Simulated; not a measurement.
Species: the europium ion Eu+. Configuration: [Kr] 4d10 4f7 5s2 5p5 6s1 5d1 (not the ground configuration).

Calculated with a radial shooting solver on a logarithmic mesh with Libxc functionals: scalar-relativistic Kohn-Sham, BLYP, spin-polarised, spherical densities, point nucleus; open shells are filled with parallel spins first (spin-orbit coupling, left out, can overturn this in heavy ions).

Energy parts (hartree):
part                       energy
total                 -10844.1996
kinetic                11619.1974
electron-nucleus      -26414.7047
Hartree                 4194.2920
exchange-correlation    -242.9843

Orbitals (lengths in bohr, moments of r in powers of bohr; r(90%) holds 90 % of the orbital's charge):
orbital  occ.  eigenvalue (hartree)  r(90%)
1s up       1             -1778.133  0.0403
1s down     1             -1778.130  0.0403
2s up       1             -292.2254   0.147
2s down     1             -292.2213   0.147
2p up       3             -260.3941   0.137
2p down     3             -260.3899   0.137
3s up       1             -64.54391   0.366
3s down     1             -64.45721   0.366
3p up       3             -54.64000   0.371
3p down     3             -54.55343   0.371
3d up       5             -41.39200   0.352
3d down     5             -41.32436   0.352
4s up       1             -13.12178   0.813
4s down     1             -12.90824   0.813
4p up       3              -9.86555   0.873
4p down     3              -9.65335   0.873
4d up       5              -5.33160   0.984
4d down     5              -5.12090   0.986
5s up       1              -1.99968    1.97
5s down     1              -1.84904    2.00
5p up       3              -1.21231    2.34
5p down     2              -1.08580    2.41
4f up       7              -0.47228    1.61
6s up       1              -0.34912    5.27
5d up       1              -0.32452    4.03
4f down     0              -0.28011    1.78
5d down     0              -0.25310    4.41
6p up       0              -0.21571    6.72

The highest occupied level is 5d up at -8.831 eV. The density falls to 0.001 e/bohr^3 at r = 4.61 bohr. Summed over all electrons, <r^2> = 59.29 bohr^2, which gives a Langevin (diamagnetic) susceptibility term of -47 x 10^-6 cm^3/mol. Spin moment in Bohr magnetons: 10.

Run time: the run behind this took 0.23 s (wall time) on one thread (processor not recorded).
